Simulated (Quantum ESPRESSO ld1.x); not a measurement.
The run below uses ld1.x (Quantum ESPRESSO 7.5).

```
 &input
    zed=74.0,
    iswitch=1,
    rel=1,
    lsd=1,
    dft='SLA-VWN',
    config='[Ar] 3d10 4s1',
    verbosity='high',
    prefix='ld1',
    max_out_wfc=37,
    file_charge='ld1.rho',
 /
```

Command: `OMP_NUM_THREADS=1 ld1.x < ld1.in > ld1.out`

It prints:

```
     Program LD1 v.7.5 starts

     --------------------------- All-electron run ----------------------------

     scalar relativistic calculation

     atomic number is 74.00
     dft =SLA-VWN   lsd =1 sic =0 latt =0  beta=0.20 tr2=1.0E-14
     Exchange-correlation= SLA-VWN
                           (   1   2   0   0   0   0   0)
     mesh =2115 r(mesh) = 100.27685 a.u. xmin = -8.00 dx = 0.00800
     1 Ry =  13.60569312 eV, c = 137.03599908

     n l     nl                  e(Ry)          e(Ha)          e(eV)
     1 0     1S 1( 1.00)   -5271.185082051   -2635.592541026 -71718.1266209
     2 0     2S 1( 1.00)   -1045.125448991    -522.562724495 -14219.6561340
     2 1     2P 1( 3.00)    -935.340270647    -467.670135323 -12725.9526880
     3 0     3S 1( 1.00)    -358.677763916    -179.338881958  -4880.0595859
     3 1     3P 1( 3.00)    -326.001845362    -163.000922681  -4435.4810655
     3 2     3D 1( 5.00)    -289.812828811    -144.906414405  -3943.1044119
     4 0     4S 1( 1.00)    -176.362182293     -88.181091146  -2399.5297308
     1 0     1S 2( 1.00)   -5271.083637623   -2635.541818812 -71716.7463991
     2 0     2S 2( 1.00)   -1045.062549740    -522.531274870 -14218.8003461
     2 1     2P 2( 3.00)    -935.279402760    -467.639701380 -12725.1245382
     3 0     3S 2( 1.00)    -358.571367329    -179.285683665  -4878.6119866
     3 1     3P 2( 3.00)    -325.890453996    -162.945226998  -4433.9655088
     3 2     3D 2( 5.00)    -289.715782673    -144.857891336  -3941.7840319
     4 0     4S 2( 0.00)    -175.643439071     -87.821719536  -2389.7507311

     final scf error:  4.0E-15 reached in  17 iterations

     Etot =  -29471.937637 Ry,  -14735.968819 Ha, -400986.139233 eV
     Total magnetization:    1.00 Bohr mag.

     Ekin =   32722.378333 Ry,   16361.189166 Ha,  445210.637847 eV
     Encl =  -67368.903230 Ry,  -33684.451615 Ha, -916600.623376 eV
     Eh   =    5630.850344 Ry,    2815.425172 Ha,   76611.621802 eV
     Exc  =    -456.263084 Ry,    -228.131542 Ha,   -6207.775507 eV

     normalization and overlap integrals

     s(1S/1S) =  1.000000  <r> =   0.0184  <r2> =    0.0005  r(max) =   0.0114
     s(1S/2S) = -0.032056
     s(1S/3S) = -0.014287
     s(1S/4S) = -0.008159
     s(2S/2S) =  1.000000  <r> =   0.0775  <r2> =    0.0071  r(max) =   0.0659
     s(2S/3S) = -0.009130
     s(2S/4S) = -0.004947
     s(2P/2P) =  1.000000  <r> =   0.0693  <r2> =    0.0059  r(max) =   0.0539
     s(2P/3P) = -0.007244
     s(3S/3S) =  1.000000  <r> =   0.1975  <r2> =    0.0445  r(max) =   0.1834
     s(3S/4S) = -0.003629
     s(3P/3P) =  1.000000  <r> =   0.1967  <r2> =    0.0447  r(max) =   0.1805
     s(3D/3D) =  1.000000  <r> =   0.1769  <r2> =    0.0364  r(max) =   0.1466
     s(4S/4S) =  1.000000  <r> =   0.3904  <r2> =    0.1713  r(max) =   0.3859
     s(1S/1S) =  1.000000  <r> =   0.0184  <r2> =    0.0005  r(max) =   0.0114
     s(1S/2S) = -0.032055
     s(1S/3S) = -0.014290
     s(1S/4S) = -0.008175
     s(2S/2S) =  1.000000  <r> =   0.0775  <r2> =    0.0071  r(max) =   0.0659
     s(2S/3S) = -0.009132
     s(2S/4S) = -0.004956
     s(2P/2P) =  1.000000  <r> =   0.0693  <r2> =    0.0059  r(max) =   0.0539
     s(2P/3P) = -0.007247
     s(3S/3S) =  1.000000  <r> =   0.1974  <r2> =    0.0445  r(max) =   0.1834
     s(3S/4S) = -0.003636
     s(3P/3P) =  1.000000  <r> =   0.1966  <r2> =    0.0447  r(max) =   0.1805
     s(3D/3D) =  1.000000  <r> =   0.1768  <r2> =    0.0364  r(max) =   0.1466
     s(4S/4S) =  1.000000  <r> =   0.3900  <r2> =    0.1710  r(max) =   0.3859

     ------------------------ End of All-electron run ------------------------
```

Run on one thread of a shared host, so times are rough (Intel(R) Xeon(R) Processor @ 2.60GHz): 0.64 s of CPU time, 0.67 s wall, 17 iterations on 2115 mesh points.
